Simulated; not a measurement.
The carbon ion C2+, configuration 1s1 2s2 2p1 (not the ground configuration).

All-electron calculation, Dirac Kohn-Sham, PBE, spin-unpolarised, spherical densities, finite nucleus; open shells are shared between the two j in proportion to 2j + 1; Fermi nuclear charge, rms radius 2.4702 fm. Program: a radial shooting solver on a logarithmic mesh with Libxc functionals.

Energy parts (eV):
part                     energy
total                  -693.778
kinetic                 692.082
electron-nucleus      -1531.461
Hartree                 227.742
exchange-correlation    -82.141

Orbitals (lengths in bohr, moments of r in powers of bohr; <r^-3> diverges for s and p1/2; r(max) is where P^2 peaks; r(90%) holds 90 % of the orbital's charge):
| orbital | occ. | eigenvalue (eV) | r(max) | r(90%) | <r> | <r^-3> |
|---|---|---|---|---|---|---|
| 1s1/2 | 1 | -358.3533 | 0.1680 | 0.458 | 0.2566 | - |
| 2s1/2 | 2 | -46.1327 | 1.022 | 1.93 | 1.240 | - |
| 2p1/2 | 0.333333 | -38.0985 | 0.8703 | 1.88 | 1.142 | - |
| 2p3/2 | 0.666667 | -38.0726 | 0.8709 | 1.88 | 1.143 | 4.394 |

The highest occupied level is 2p3/2 at -38.073 eV. Summed over all electrons, <r^2> = 5.330 bohr^2, which gives a Langevin (diamagnetic) susceptibility term of -4.22 x 10^-6 cm^3/mol.

Run time: the calculation behind this took 0.05 s (wall time) on one thread (processor not recorded).
